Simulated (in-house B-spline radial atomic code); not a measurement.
## Ionising Pa⁶⁺ with different functionals

Computed with a radial B-spline atomic code at the basis-set limit: four-component Dirac-Coulomb Hamiltonian, Fermi nucleus of rms radius 5.69952 fm, spin-restricted, spherical fractional occupations for the functionals. The ionisation energy is the difference of two self-consistent energies, [Xe] 4f14 5d10 6s2 6p5 → [Xe] 4f14 5d10 6s2 6p4, without Breit or QED terms; ε is the level of the shell that loses the electron (mean over j). The electron is taken from both j subshells in proportion to 2j + 1, so the result is a j average, not the step between ground levels.

Hybrids are left out here: with spherical fractional occupations of an open shell their exact exchange keeps a self-interaction that integer-occupation calculations don't have.

```json
{"method": "LDA VWN5", "rung": "LDA", "ΔSCF (eV)": "90.41", "-ε(6p) (eV)": "83.79"}
{"method": "relativistic LDA", "rung": "LDA", "ΔSCF (eV)": "90.30", "-ε(6p) (eV)": "83.69"}
{"method": "LDA PW92", "rung": "LDA", "ΔSCF (eV)": "90.40", "-ε(6p) (eV)": "83.78"}
{"method": "LDA exchange-only", "rung": "LDA", "ΔSCF (eV)": "88.75", "-ε(6p) (eV)": "82.14"}
{"method": "PBE", "rung": "GGA", "ΔSCF (eV)": "90.06", "-ε(6p) (eV)": "83.48"}
{"method": "PBEsol", "rung": "GGA", "ΔSCF (eV)": "90.16", "-ε(6p) (eV)": "83.56"}
{"method": "BLYP", "rung": "GGA", "ΔSCF (eV)": "?", "-ε(6p) (eV)": "?"}
{"method": "RPBE", "rung": "GGA", "ΔSCF (eV)": "90.00", "-ε(6p) (eV)": "83.42"}
{"method": "PW91", "rung": "GGA", "ΔSCF (eV)": "90.16", "-ε(6p) (eV)": "83.57"}
{"method": "BP86", "rung": "GGA", "ΔSCF (eV)": "?", "-ε(6p) (eV)": "?"}
{"method": "AM05", "rung": "GGA", "ΔSCF (eV)": "90.17", "-ε(6p) (eV)": "83.57"}
{"method": "OLYP", "rung": "GGA", "ΔSCF (eV)": "90.22", "-ε(6p) (eV)": "83.64"}
```

(1) What does BP86 give?

(2) What does BLYP give?

(3) How do they compare with the NIST value?

## Answers

(1) ΔSCF 90.22 eV, and -ε(6p) = 83.62 eV.

(2) ΔSCF 89.88 eV, and -ε(6p) = 83.28 eV.

(3) NIST lists 85 eV ± 2 (tabulated theory, ground level to ground level). Errors run from +3.65 to +5.31 eV. The correlated functionals all miss on the same side by more than they spread, so the cause is common to them (Breit-QED terms, spin polarisation, the choice among j levels, multiplet and fine-structure energies, or a listed next ion that isn't the cheapest removal here) and closeness doesn't rank the functionals.

Time and hardware: 12 timed runs behind this took 2 to 2.3 s of wall time each (median 2 s), on one thread (processor not recorded).
